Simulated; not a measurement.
Reactions of C$_{2}$H$_{4}$FNOSi (`OC(F)=C=N[SiH3]`).

Gas-phase electronic energies from the program, PBE0-D4/def2-TZVP geometries. CBS: MP2 limit from def2 TZ/QZ plus the TZ coupled-cluster correction, frozen cores. This one scheme is used for every species, atoms too. Double bonds are as drawn, so ΔE can hold a change between cis and trans. Functionals use def2-TZVPP. No spin–orbit coupling; open shells (•) take unrestricted orbitals. Spin–orbit coupling would lower the free atoms: a little for C, F, O, Si. For Br, Ge, Mg outer-core shells are correlated without core-valence functions, so the limit isn't a true one: a few kJ/mol of doubt a bond, and 10 to 20 or more in all where bonds break to atoms. Scalar relativity is left out up to krypton. Each species was taken in one conformer, which may not be the lowest.

```csv
reaction,PBE-D4 (kJ/mol),CCSD/CBS(def2) (kJ/mol)
`OC(F)=C=N[SiH3]` + `O[SiH](O)Br` → `O[SiH](Br)O[SiH3]` + `N=C=C(O)F`,-46,-58
`OC(F)=C=N[SiH3]` → 2 C• + F• + 4 H• + N• + O• + Si•,3960,3703
`OC(F)=C=N[SiH3]` + `O[SiH]` → `[SiH]O[SiH3]` + `N=C=C(O)F`,-37,-47
`OC(F)=C=N[SiH3]` + `CC(O)O` → `CC(O)O[SiH3]` + `N=C=C(O)F`,-23,-29
`OC(F)=C=N[SiH3]` + `[OH][Ge][OH]` → `[OH][Ge][O][SiH3]` + `N=C=C(O)F`,-51,-60
`OC(F)=C=N[SiH3]` + `C/C=N/C` → `C/N=C(\C)[SiH3]` + `N=C=C(O)F`,68,77
`OC(F)=C=N[SiH3]` → `N=C=C(O)F` + `[SiH2]`,282,281
`OC(F)=C=N[SiH3]` → `C[SiH](F)N=C=O`,-506,-538
`OC(F)=C=N[SiH3]` + `[OH][Mg][F]` → `[F][Mg][O][SiH3]` + `N=C=C(O)F`,-63,-75
```

**Question.** Give the CCSD(T)/CBS values in the same order. (An estimate is asked.)

**Answer.** Computed: -56, 3789, -45, -28, -59, 74, 284, -536, -73 kJ/mol.

Largest T1 diagnostic: 0.016, for `O[SiH]`.

Wall-clock times of runs on species here (3 to 14 atoms): PBE-D4/def2-TZVPP single point (16 runs), 0.3 to 3.3 s each; PBE0-D4/def2-TZVPP single point (16 runs), 0.25 to 3.6 s each; PBE0-D4/def2-TZVP relaxation (16 runs), 1.3 s to 4.5 min each; PBE0-D4/def2-TZVP vibrational analysis (13 runs), 0.9 s to 3 min each; CCSD(T)/def2-TZVPP single point (16 runs), 0.35 s to 4.8 min each. They ran on 2 to 4 threads of various AMD EPYC and Arm Neoverse processors (where recorded). Some hosts were shared, and the program was a development build.
